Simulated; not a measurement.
Reaction (ligand exchange at the Si–C bond): `CC(N)([SiH3])S` + `[SiH3]C1=CN1` → `[SiH3]C1=CN1[SiH3]` + `CC(N)S`

Isolated molecules relaxed with PBE0-D4/def2-TZVP; ΔE leaves out vibrations. CBS: MP2 limit from def2 TZ/QZ plus the TZ coupled-cluster correction, frozen cores. DFT in def2-TZVPP. Each species was taken in one conformer, which may not be the lowest.

`CC(N)([SiH3])S`:

Z-matrix (Å, degrees):
```
C
C 1 1.522
H 1 1.092 2 109.6
H 1 1.091 2 111.7 3 121.0
H 1 1.096 2 110.4 3 -118.9
N 2 1.436 1 109.4 3 57.5
Si 2 1.897 1 110.9 3 -63.6
S 2 1.864 1 105.0 3 -178.5
H 6 1.012 2 112.1 1 178.5
H 6 1.015 2 111.1 1 58.0
H 7 1.490 2 108.0 1 -178.3
H 7 1.488 2 110.5 1 62.7
H 7 1.483 2 110.0 1 -58.4
H 8 1.343 2 96.6 1 176.5
```

`[SiH3]C1=CN1`:

Z-matrix (Å, degrees):
```
Si
C 1 1.828
H 1 1.485 2 109.2
H 1 1.484 2 108.9 3 -120.0
H 1 1.484 2 109.4 3 119.2
C 2 1.280 1 160.7 3 129.7
N 2 1.558 1 137.7 3 -69.0
H 6 1.077 2 153.0 1 -7.6
H 7 1.024 2 107.6 1 87.9
```

`[SiH3]C1=CN1[SiH3]`:

Z-matrix (Å, degrees):
```
Si
C 1 1.822
H 1 1.485 2 109.4
H 1 1.485 2 109.6 3 119.3
H 1 1.484 2 108.2 3 -120.1
C 2 1.282 1 164.7 3 138.3
N 2 1.611 1 136.7 3 -66.5
H 6 1.079 2 150.6 1 -16.2
Si 7 1.748 2 118.4 1 78.1
H 9 1.495 7 112.5 2 25.7
H 9 1.488 7 108.4 2 146.8
H 9 1.484 7 107.9 2 -94.8
```

`CC(N)S`:

Cartesian coordinates in Å:
```
C 0.251 -0.411 -0.968
C -0.388 -0.029 0.354
N 0.479 -0.095 1.509
S -1.011 1.692 0.338
H -0.466 -0.379 -1.792
H 1.077 0.266 -1.203
H 0.644 -1.431 -0.905
H -1.240 -0.684 0.553
H 1.338 0.416 1.338
H 0.718 -1.056 1.721
H -1.402 1.710 -0.945
```

| level | ΔE (kJ/mol) | difference from CCSD(T)/CBS |
| --- | --- | --- |
| PBE0-D4 | -22.5 | 4.9 |
| ωB97X-V | -26.0 | 1.4 |
| PBE | -23.5 | 3.9 |
| r2SCAN | -26.4 | 1.0 |
| PBE0 | -25.1 | 2.3 |
| MP2/def2-TZVPP | -28.4 | -1.0 |
| HF/def2-QZVPP | -47.5 | -20.1 |
| HF/CBS(def2) | -47.7 | -20.3 |
| MP2/CBS(def2) | -28.8 | -1.4 |
| CCSD/CBS(def2) | -29.2 | -1.8 |
| CCSD(T)/CBS | -27.4 | 0 |

Largest T1 diagnostic among the species: 0.014.

The D4 term adds +5.2 kJ/mol with B3LYP and +2.6 kJ/mol with PBE0; it sums over pairs of atoms, weighted by their polarisabilities, and B3LYP, whose exchange is more repulsive, gets the larger term. In def2-TZVPP, CCSD(T) changes the Hartree–Fock value by +19.1 kJ/mol (the triples alone add +1.8 kJ/mol) and MP2 changes it by +17.7 kJ/mol.

B3LYP here is the variant with VWN-RPA as its local correlation; programs differ in this.

CCSD(T)/CBS has its own doubt, a few kJ/mol and more with outer-core shells, so smaller differences from it don't rank the levels.

Wall-clock times of runs on species here (9 to 14 atoms): PBE0-D4/def2-TZVPP single point (4 runs), 3 to 4.1 s each on 2 to 4 threads; wB97X-V/def2-TZVPP single point (4 runs), 9 to 12 s each on 2 to 4 threads; MP2/def2-QZVPP single point (4 runs), 24 to 32 s each on 2 to 4 threads; PBE0-D4/def2-TZVP relaxation (4 runs), 32 to 45 s each on 2 to 4 threads; PBE0-D4/def2-TZVP vibrational analysis (2 runs), 2.1 to 3.2 min each on 2 threads; CCSD(T)/def2-TZVPP single point (4 runs), 73 s to 13 min each on 2 to 4 threads. They ran on Arm Neoverse V1 or Arm Neoverse V2. The hosts were shared, and the program was a development build.
